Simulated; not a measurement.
System: dimethoxysilane, C2H8O2Si, net charge 0, singlet state. 
Coordinates optimised at B3LYP-D3(BJ)/def2-TZVP:
```xyz
13

Si    -0.0419     0.7340     0.5386
O     -1.1044    -0.5123     0.6294
C     -2.0192    -0.8560    -0.4009
O      1.1035     0.5285    -0.6175
C      2.0958    -0.4868    -0.5843
H      0.5768     0.7883     1.8792
H     -0.7347     1.9805     0.1524
H     -1.5022    -1.3183    -1.2460
H     -2.7365    -1.5685     0.0058
H     -2.5633     0.0227    -0.7618
H      1.6610    -1.4669    -0.7976
H      2.8407    -0.2584    -1.3462
H      2.5921    -0.5288     0.3904
```

Total electronic energies in hartree. Correlated levels leave the core frozen unless marked. No spin-orbit coupling. Non-relativistic. CBS(X,Y): correlation extrapolated as X^-3; Hartree-Fock from the larger set. The bracket is a focal-point correction in the basis named.

```csv
level,program,energy (Eh)
HF/cc-pV(T+d)Z,unnamed code,-519.23149
BLYP-D4/def2-TZVPD,unnamed code + dftd4,-521.07879
B3LYP-D4/def2-TZVPD,unnamed code + dftd4,-521.18259
r2SCANh/def2-TZVPD,unnamed code,-520.97052
MP2/STO-3G,unnamed code,-512.99914
RI-MP2/cc-pV(Q+d)Z,unnamed code,-520.27181
CCSD/6-31G,unnamed code,-519.44260
CCSD(T)/aug-cc-pV(D+d)Z,unnamed code,-520.03076
"RI-MP2/CBS(cc-pV(T+d)Z,cc-pV(Q+d)Z)+[CCSD(T)-MP2]/cc-pV(T+d)Z",unnamed code,-520.4013
```

Totals of different functionals don't rank their quality; only differences between species are comparable.
